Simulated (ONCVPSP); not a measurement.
# Plane-wave convergence, ONCV potential for erbium

erbium (Er), optimised norm-conserving Vanderbilt (ONCV), made with ONCVPSP 4.0.1 (PBEsol, scalar-relativistic). Core [Kr] 4d10 5s2, reference 4f12 5p6 6s2. Waves: 6s: rc 3.70 bohr, ncon 4, nbas 8, qcut 1.7 1/bohr, 3 projectors, debl 2 Ha; 5p: rc 1.55 bohr, ncon 4, nbas 8, qcut 5.6 1/bohr, 2 projectors, debl 1.4 Ha; d scattering state at 0.12 Ha: rc 4.05 bohr, ncon 4, nbas 8, qcut 2.1 1/bohr, 2 projectors, debl 1.3 Ha; 4f: rc 0.75 bohr, ncon 3, nbas 7, qcut 21.7 1/bohr, 3 projectors, debl 0.8 Ha. Local part: polynomial inside 0.60 bohr (lpopt 5, dvloc0 -1 Ha). Core correction: polynomial model core, fcfact 0.3.

In the d channel the program set the typed energies aside and used -0.034, 1.266 Ha.

Problem. For each optimised wave give the share of its norm inside rc, the residual kinetic energy above qcut (Ha) and the cutoffs (Ha) for errors of 10, 1, 0.1 and 0.01 mHa per electron.

Solution.

| wave | norm inside rc | residual KE | 10 mHa | 1 mHa | 0.1 mHa | 0.01 mHa |
| --- | --- | --- | --- | --- | --- | --- |
| 6s | 0.471 | 1.4e-03 | 0.7 | 1.8 | 10.4 | 13.3 |
| s projector 2 | 0.231 | 2.7e-01 | 8.8 | 16.1 | 19.2 | 24.3 |
| s projector 3 | 0.153 | 9.8e-01 | 7.5 | 12.2 | 17.9 | 24.3 |
| 5p | 0.599 | 2.0e-03 | 9.9 | 25.8 | 78.9 | 92.6 |
| p projector 2 | 0.106 | 1.0e-03 | 5.8 | 15.7 | 33.2 | 78.7 |
| d projector 1 | 0.670 | 1.9e-02 | 2.9 | 12.6 | 14.8 | 20.2 |
| d projector 2 | 0.260 | 4.7e-01 | 6.7 | 16.9 | 19.9 | 26.1 |
| 4f | 0.554 | 9.3e-05 | 174.7 | 200.3 | 231.2 | not reached |
| f projector 2 | 0.023 | 6.8e-07 | 131.3 | 166.7 | 194.3 | 214.8 |
| f projector 3 | 0.030 | 1.3e-06 | 139.9 | 174.5 | 200.8 | 220.6 |

The occupied waves need 200 Ha and 231 Ha for 1 and 0.1 mHa. Note: ghosts flagged at negative energy: s at -899.4 eV, s at -107.7 eV, p at -362.7 eV, d at -163.7 eV; GHOST(+) flagged for s at 138.6 eV. A true bound ghost makes a file unfit for plane-wave use. Tests left out (the all-electron energies of this program are off by 10 to 40 meV for near-neutral 4f atoms).

Cost: the ONCVPSP run behind this took 5.3 s (wall time) on one thread (processor not recorded).
